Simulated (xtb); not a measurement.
xtb job for B(H)2(F)(HNMe2) (C2H9BFN), SMILES BF.CNC (of its parts, which are bonded in the computed structure), neutral, multiplicity 1, GFN2-xTB. 

```
$ xtb mol.xyz --gfn 2 --ohess tight --chrg 0 --uhf 0 --json
$ cat mol.xyz
14

B     -0.72060000    -0.46040000    -1.22780000
H      0.18520000    -1.09100000    -1.69590000
H     -1.65240000    -1.11980000    -0.97880000
F     -1.09260000     0.61580000    -2.02950000
C      0.93870000     1.09720000    -0.01920000
N     -0.25660000     0.20350000     0.19570000
C      0.00750000    -0.76340000     1.24460000
H      1.10730000     1.61170000     0.84910000
H      1.78390000     0.41170000    -0.30380000
H      0.75000000     1.73850000    -0.83420000
H     -1.02300000     0.79020000     0.36230000
H      0.16780000    -0.25280000     2.16300000
H      0.77180000    -1.41560000     0.99360000
H     -0.96250000    -1.36320000     1.40350000
```

Output:

```
[banner left out]
          |                Calculation Setup                |
           -------------------------------------------------



           -------------------------------------------------
          |                 G F N 2 - x T B                 |
           -------------------------------------------------

        Reference                      10.1021/acs.jctc.8b01176
      * Hamiltonian:
        H0-scaling (s, p, d)           1.850000    2.230000    2.230000
        zeta-weighting                 0.500000
      * Dispersion:
        s8                             2.700000
        a1                             0.520000
        a2                             5.000000
        s9                             5.000000
      * Repulsion:
        kExp                           1.500000    1.000000
        rExp                           1.000000
      * Coulomb:
        alpha                          2.000000
        third order                    shell-resolved
        anisotropic                    true
        a3                             3.000000
        a5                             4.000000
        cn-shift                       1.200000
        cn-exp                         4.000000
        max-rad                        5.000000


          ...................................................
          :                      SETUP                      :
          :.................................................:
          :  # basis functions                  29          :
          :  # atomic orbitals                  29          :
          :  # shells                           19          :
          :  # electrons                        32          :
          :  max. iterations                   250          :
          :  Hamiltonian                  GFN2-xTB          :
          :  restarted?                      false          :
          :  GBSA solvation                  false          :
[...]
     1   5 B        3.384     0.319    16.609     6.794
     2   1 H        0.931    -0.154     7.870     4.386
     3   1 H        0.930    -0.160     8.232     4.486
     4   9 F        0.721    -0.410    13.657     4.364
     5   6 C        3.695    -0.058    21.804     6.680
     6   7 N        3.473    -0.072    22.628     7.065
     7   6 C        3.695    -0.061    21.857     6.688
     8   1 H        0.924     0.043     2.405     2.425
     9   1 H        0.925     0.072     2.061     2.245
    10   1 H        0.925     0.091     1.869     2.138
    11   1 H        0.860     0.192     1.146     1.677
    12   1 H        0.924     0.051     2.308     2.376
    13   1 H        0.925     0.074     2.045     2.236
    14   1 H        0.925     0.073     2.058     2.243

 Mol. C6AA /au·bohr⁶  :       1382.425328
 Mol. C8AA /au·bohr⁸  :      27779.691225
 Mol. α(0) /au        :         55.803949


Wiberg/Mayer (AO) data.
largest (>0.10) Wiberg bond orders for each atom

 ---------------------------------------------------------------------------
     #   Z sym  total        # sym  WBO       # sym  WBO       # sym  WBO
 ---------------------------------------------------------------------------
     1   5 B    3.404 --     2 H    0.950     3 H    0.946     4 F    0.864
                             6 N    0.622
     2   1 H    0.976 --     1 B    0.950
     3   1 H    0.974 --     1 B    0.946
     4   9 F    0.922 --     1 B    0.864
     5   6 C    3.958 --     6 N    0.995     8 H    0.982     9 H    0.981
                            10 H    0.978
     6   7 N    3.591 --     7 C    1.001     5 C    0.995    11 H    0.937
                             1 B    0.622
     7   6 C    3.964 --     6 N    1.001    12 H    0.981    14 H    0.981
                            13 H    0.980
     8   1 H    0.998 --     5 C    0.982
     9   1 H    0.995 --     5 C    0.981
    10   1 H    0.992 --     5 C    0.978
    11   1 H    0.963 --     6 N    0.937
    12   1 H    0.997 --     7 C    0.981
    13   1 H    0.995 --     7 C    0.980
    14   1 H    0.995 --     7 C    0.981
 ---------------------------------------------------------------------------

Topologies differ in total number of bonds
Writing topology from bond orders to xtbtopo.mol

molecular dipole:
                 x           y           z       tot (Debye)
 q only:        0.860       0.207       2.002
   full:        0.831       0.457       2.303       6.331
molecular quadrupole (traceless):
                xx          xy          yy          xz          yz          zz
 q only:        1.245       0.823       3.449      -5.086       0.074      -4.694
  q+dip:        2.785      -0.242       3.012      -6.503       1.022      -5.797
   full:        2.051       0.056       3.173      -5.934       0.666      -5.224

           -------------------------------------------------
          |                Geometry Summary                 |
           -------------------------------------------------

      molecular mass/u    :       76.9090730
   center of mass at/Å    :       -0.2605784       0.1602600      -0.4249603
  moments of inertia/u·Å² :        0.6332824E+02   0.1466301E+03   0.1883462E+03
rotational constants/cm⁻¹ :        0.2661945E+00   0.1149671E+00   0.8950346E-01

 * 12 selected distances

     #   Z          #   Z                                           value/Å
     1   5 B        2   1 H                                       1.1903287
     1   5 B        3   1 H                                       1.1928271
     1   5 B        4   9 F                                       1.3912393
     5   6 C        6   7 N                                       1.4599667 (max)
     6   7 N        7   6 C                                       1.4561966
     5   6 C        8   1 H                                       1.0926548
     5   6 C        9   1 H                                       1.0884398
     5   6 C       10   1 H                                       1.0876209
     6   7 N       11   1 H                                       1.0182438 (min)
     7   6 C       12   1 H                                       1.0933095
     7   6 C       13   1 H                                       1.0888189
     7   6 C       14   1 H                                       1.0873830

 * 5 distinct bonds (by element types)

   Z      Z             #   av. dist./Å        max./Å        min./Å
   1 H    5 B           2     1.1915779     1.1928271     1.1903287
   1 H    6 C           6     1.0897045     1.0933095     1.0873830
   1 H    7 N           1     1.0182438     1.0182438     1.0182438
   6 C    7 N           2     1.4580817     1.4599667     1.4561966
   5 B    9 F           1     1.3912393     1.3912393     1.3912393

           -------------------------------------------------
          |               Frequency Printout                |
           -------------------------------------------------
 projected vibrational frequencies (cm⁻¹)
eigval :       -0.00    -0.00    -0.00     0.00     0.00     0.00
eigval :       96.04   208.09   222.40   254.41   322.21   366.15
eigval :      439.48   607.39   862.81   934.74   978.11   982.47
eigval :     1011.74  1048.40  1065.04  1090.74  1179.79  1213.15
eigval :     1227.63  1234.50  1351.25  1408.94  1419.45  1464.92
eigval :     1472.33  1476.31  1487.53  2447.11  2469.94  2969.42
eigval :     2975.47  3034.48  3039.07  3049.69  3052.62  3330.34
Molecule has no symmetry elements
It seems to be the C1 point group
 reduced masses (amu)
   1: 10.92   2: 11.41   3: 11.09   4: 11.19   5: 14.47   6: 12.13   7: 10.35   8:  6.95
   9:  4.20  10:  3.51  11: 10.21  12:  9.44  13:  9.48  14: 10.47  15:  3.86  16: 11.56
  17:  9.08  18:  2.83  19:  2.87  20:  2.79  21:  3.61  22:  2.85  23:  9.82  24:  6.84
  25:  3.48  26:  4.24  27:  4.03  28:  2.62  29:  2.81  30:  1.57  31:  1.52  32:  1.55
  33:  1.52  34:  1.78  35:  1.58  36:  1.73  37:  1.71  38:  1.79  39:  1.71  40:  1.68
  41:  1.65  42:  1.85
 IR intensities (km·mol⁻¹)
   1:  6.44   2:  2.29   3:  4.80   4:  1.85   5:  7.06   6:  0.19   7:  0.08   8:  2.30
   9:  2.39  10:  2.42  11:  1.62  12:  4.02  13:  0.07  14:119.10  15: 50.57  16: 75.73
  17: 31.27  18: 31.15  19: 19.08  20:  9.71  21: 10.36  22:282.84  23: 12.67  24: 18.81
  25: 69.13  26: 52.06  27: 25.94  28:  0.45  29:  2.09  30:  3.42  31:  6.08  32:  9.16
  33: 21.72  34:264.31  35:202.95  36: 26.26  37: 61.20  38:  5.02  39: 17.19  40:  8.32
  41:  6.52  42:  2.63
 Raman intensities (Ä⁴*amu⁻¹)
   1:  0.00   2:  0.00   3:  0.00   4:  0.00   5:  0.00   6:  0.00   7:  0.00   8:  0.00
   9:  0.00  10:  0.00  11:  0.00  12:  0.00  13:  0.00  14:  0.00  15:  0.00  16:  0.00
  17:  0.00  18:  0.00  19:  0.00  20:  0.00  21:  0.00  22:  0.00  23:  0.00  24:  0.00
  25:  0.00  26:  0.00  27:  0.00  28:  0.00  29:  0.00  30:  0.00  31:  0.00  32:  0.00
  33:  0.00  34:  0.00  35:  0.00  36:  0.00  37:  0.00  38:  0.00  39:  0.00  40:  0.00
  41:  0.00  42:  0.00
 output can be read by thermo (or use thermo option).
 writing <g98.out> molden fake output.
 recommended (thermochemical) frequency scaling factor: 1.0
           -------------------------------------------------
          |             Thermodynamic Functions             |
           -------------------------------------------------

c1  symmetry found (for desy threshold:  0.10E+00) used in thermo

          ...................................................
          :                      SETUP                      :
          :.................................................:
          :  # frequencies                          36      :
          :  # imaginary freq.                       0      :
          :  linear?                             false      :
          :  only rotor calc.                    false      :
          :  symmetry                               c1      :
          :  rotational number                       1      :
          :  scaling factor                  1.0000000      :
          :  rotor cutoff                   50.0000000 cm⁻¹ :
          :  imag. cutoff                  -20.0000000 cm⁻¹ :
          :.................................................:

    mode    ω/cm⁻¹     T·S(HO)/kcal·mol⁻¹    T·S(FR)/kcal·mol⁻¹   T·S(vib)
   ------------------------------------------------------------------------
       1     96.04    -1.05343 ( 93.16%)    -0.86280 (  6.84%)    -1.04038
       2    208.09    -0.61431 ( 99.67%)    -0.63395 (  0.33%)    -0.61437
       3    222.40    -0.57826 ( 99.75%)    -0.61426 (  0.25%)    -0.57835
       4    254.41    -0.50679 ( 99.85%)    -0.57443 (  0.15%)    -0.50689
   ------------------------------------------------------------------------

   temp. (K)  partition function   enthalpy   heat capacity  entropy
                                   cal/mol     cal/K/mol   cal/K/mol   J/K/mol
 298.15  VIB   18.3                 2435.284     17.385     13.905
         ROT  0.101E+06              888.752      2.981     25.880
         INT  0.185E+07             3324.036     20.366     39.786
         TR   0.653E+27             1481.254      4.968     38.918
         TOT                        4805.2900    25.3338    78.7033   329.2945

       T/K    H(0)-H(T)+PV         H(T)/Eh          T*S/Eh         G(T)/Eh
   ------------------------------------------------------------------------
    298.15    0.765772E-02    0.125654E+00    0.373945E-01    0.882591E-01
   ------------------------------------------------------------------------

         :::::::::::::::::::::::::::::::::::::::::::::::::::::
Note: The following floating-point exceptions are signalling: IEEE_UNDERFLOW_FLAG IEEE_DENORMAL
normal termination of xtb
         ::                  THERMODYNAMIC                  ::
         :::::::::::::::::::::::::::::::::::::::::::::::::::::
         :: total free energy         -17.728429161984 Eh   ::
         ::.................................................::
         :: total energy              -17.816688253243 Eh   ::
         :: zero point energy           0.117995841935 Eh   ::
         :: G(RRHO) w/o ZPVE           -0.029736750676 Eh   ::
         :: G(RRHO) contrib.            0.088259091259 Eh   ::
         :::::::::::::::::::::::::::::::::::::::::::::::::::::

optimized geometry written to: xtbopt.xyz


           -------------------------------------------------
          | TOTAL ENERGY              -17.816688253243 Eh   |
          | TOTAL ENTHALPY            -17.691034694291 Eh   |
          | TOTAL FREE ENERGY         -17.728429161984 Eh   |
          | GRADIENT NORM               0.000356481934 Eh/α |
          | HOMO-LUMO GAP               9.393465251686 eV   |
           -------------------------------------------------

------------------------------------------------------------------------
------------------------------------------------------------------------
 total:
 SCF:
 ANC optimizer:
 analytical hessian:
```

The run converged.
